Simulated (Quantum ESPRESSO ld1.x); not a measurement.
Es+, 98 electrons, occupied as [Rn] 5f10.5 7s1.5 (fractional occupations, a model configuration). All-electron calculation, Dirac Kohn-Sham, relativistic LDA (MacDonald-Vosko exchange, VWN5 correlation), spin-unpolarised, spherical densities, point nucleus; open shells are shared between the two j in proportion to 2j + 1. Program: ld1.x of Quantum ESPRESSO 7.5.

Normalised radial functions P(r) = r R(r) (large component), r in bohr:

r           6s1/2    6p3/2
0.001119   0.0926   0.0019
0.001541   0.1091   0.0034
0.002106   0.1251   0.0059
0.0029     0.1392   0.0103
0.003962   0.1468   0.0175
0.005456   0.1424   0.0294
0.007453   0.1189   0.0474
0.01026    0.0675   0.0742
0.01413   -0.0145   0.1090
0.01931   -0.1134   0.1452
0.02659   -0.1986   0.1684
0.03633   -0.2066   0.1498
0.05003   -0.0810   0.0589
0.0689     0.1518  -0.0971
0.09413    0.3020  -0.2215
0.1296     0.1398  -0.1642
0.1771    -0.2627   0.1055
0.2439    -0.3888   0.3195
0.3358     0.1176   0.1043
0.4588     0.5924  -0.3532
0.6318     0.1943  -0.4033
0.8632    -0.6968   0.1614
1.189     -1.0736   0.7719
1.624     -0.7506   0.8825
2.236     -0.2900   0.5842
3.08      -0.0604   0.2407
4.208     -0.0063   0.0609
5.794     -0.0002   0.0075
7.916     0.0000   0.0004
10.9      0.0000   0.0000

6s1/2: eigenvalue -67.022 eV, 5 radial nodes at r = 0.0134, 0.0564, 0.145, 0.318, 0.677 bohr, <r> = 1.28 bohr, 90 % of the charge inside 1.82 bohr. 6p3/2: eigenvalue -30.362 eV, 4 radial nodes at r = 0.0570, 0.159, 0.361, 0.803 bohr, <r> = 1.69 bohr, 90 % of the charge inside 2.47 bohr.

The calculation behind this took 2.6 s of wall time on one thread (processor not recorded).
